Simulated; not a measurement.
Reactions of C₃H₈SSi (`C=CC([SiH3])S`).

Isolated molecules relaxed with PBE0-D4/def2-TZVP; ΔE leaves out vibrations. CBS: MP2 limit from def2 TZ/QZ plus the TZ coupled-cluster correction, frozen cores. This one scheme is used for every species. For Ga, Ge outer-core shells are correlated without core-valence functions, which leaves a few kJ/mol of doubt a bond. Scalar relativity is left out up to krypton. One conformer a species, not always the lowest.

Question: Order these by ΔE at CCSD(T)/CBS, lowest first. (Best estimate.)
A. `C=CC([SiH3])S` + `CC(F)S` → `CC(F)S[SiH3]` + `C=CCS`
B. `C=CC([SiH3])S` + `[NH2][GeH2][F]` → `C=C[NH][GeH2][F]` + `[SiH3]CS`
C. `C=CC([SiH3])S` + `[NH2][Ga]([NH2])[OH]` → `[NH2][Ga]([NH2])[O][SiH3]` + `C=CCS`
D. `C=CC([SiH3])S` + `OB(O)O` → `C=COB(O)O` + `[SiH3]CS`
E. `C=CC([SiH3])S` + H–F → `C=CC(F)S` + SiH₄
F. `C=CC([SiH3])S` → `C=CCS[SiH3]`
G. `C=CC([SiH3])S` → `CC[SiH2]C=S`
H. `C=CC([SiH3])S` + `OB(Cl)O[SiH3]` → `[SiH3]OB(Cl)O[SiH3]` + `C=CCS`

Answer: C (-107.4 kJ/mol), H (-90.5 kJ/mol), F (-62.7 kJ/mol), A (-51.8 kJ/mol), G (-24.5 kJ/mol), B (+16.5 kJ/mol), D (+41.8 kJ/mol), E (+74.0 kJ/mol).

Largest T1 diagnostic: 0.013, for `CC[SiH2]C=S`.

Wall-clock times of runs on species here (2 to 13 atoms): PBE0-D4/def2-TZVP relaxation (18 runs), 0.76 to 74 s each; PBE0-D4/def2-TZVP vibrational analysis (14 runs), 1.2 s to 5 min each. They ran on 2 to 4 threads of various AMD EPYC, Arm Neoverse and Intel Xeon processors (where recorded). Some hosts were shared, so the times are rough. The program was a development build.
